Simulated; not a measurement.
Results of a calculation; reference values are marked as such.
Question: Ts14+, 103 electrons, occupied as [Xe] 4f14 5d10 5f14 6s1 6p6 6d4 (not the ground configuration). Code: a radial shooting solver on a logarithmic mesh with Libxc functionals. Model: scalar-relativistic Kohn-Sham, BLYP, spin-polarised, spherical densities, finite nucleus; open shells are filled with parallel spins first (spin-orbit coupling, left out, can overturn this in heavy ions); Fermi nuclear charge, rms radius 6.13 fm (estimated from 0.836 A^(1/3) + 0.57 fm). Some entries of the table are withheld. Estimate them.

orbital,occ.,eigenvalue (hartree),<1/r> (bohr^-1)
1s up,1,-7994.236,211.7
1s down,1,-7994.227,211.7
2s up,1,-1672.810,49.91
2s down,1,-1672.793,49.91
2p up,3,-1215.183,33.38
2p down,3,-1215.166,33.38
3s up,1,-460.0339,17.51
3s down,1,-460.0234,17.51
3p up,3,-338.7420,13.09
3p down,3,-338.7318,13.09
3d up,5,-272.0202,11.66
3d down,5,-272.0059,11.66
4s up,1,-140.9819,7.612
4s down,1,-140.9641,7.612
4p up,3,-101.8154,5.987
4p down,3,-101.7986,5.987
4d up,5,-76.48761,5.325
4d down,5,-76.46826,5.325
4f up,7,-53.88293,4.947
4f down,7,-53.86444,4.947
5s up,1,-44.85288,3.628
5s down,1,-44.81768,3.628
5p up,3,-31.62043,2.899
5p down,3,-31.58624,2.899
5d up,5,-22.19026,2.490
5d down,5,-22.14966,2.492
6s up,1,-15.92523,1.733
6s down,0,-15.80704,1.744
5f up,7,-13.66031,2.097
5f down,7,-13.60178,2.105
6p up,3,(1),1.378
6p down,3,(2),1.384
6d up,4,-8.79982,1.139
6d down,0,-8.62885,1.136

Answer: 
(1) 6p up eigenvalue (hartree): -11.87945
(2) 6p down eigenvalue (hartree): -11.71590

Timing: the run behind this took 0.44 s on one thread (processor not recorded).
